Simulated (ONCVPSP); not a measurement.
**W (Z = 74): ONCV pseudisation with PBE, scalar-relativistic reference atom.**

ONCVPSP 4.0.1 input, shortened (lines: element, Z, core and valence counts, functional; n l f; lmax; l rc ep ncon nbas qcut; lloc lpopt rc5 dvloc0; l nproj debl; icmod fcfact rcfact), PBE, scalar-relativistic:

```
  W 74.00   12    2        4      upf
    1    0    2.00
    2    0    2.00
    2    1    6.00
    3    0    2.00
    3    1    6.00
    3    2   10.00
    4    0    2.00
    4    1    6.00
    4    2   10.00
    4    3   14.00
    5    0    2.00
    5    1    6.00
    5    2    4.00
    6    0    2.00
    2
    0    2.50    0.00    5    9    2.50
    1    2.15    0.13    5    8    4.30
    2    1.80    0.00    5   10    5.40
    4    5    1.75    3.00
    0    3    1.30
    1    1    3.80
    2    2    2.30
    0    0.00    0.00
```

All-electron outer shells of the reference configuration (PBE, scalar-relativistic, ld1.x):

```
shell  level (eV)  outermost node (bohr)  outermost maximum (bohr)
   4f      -33.21                      –                      0.43
   6s       -5.71                   1.28                      2.67
   5d       -4.48                   0.63                      1.49
```

Task: Does the generator finish with these settings?

Result: No. ONCVPSP 4.0.1 stopped with "optimize: ERROR ps0norm > uunorm, code will stop": the continuity conditions at rc already need more norm inside rc than the all-electron wave has, so norm conservation cannot be met. It happened in the p channel.

Time and hardware: the ONCVPSP run behind this lasted 1.3 s of wall time on one thread (processor not recorded).
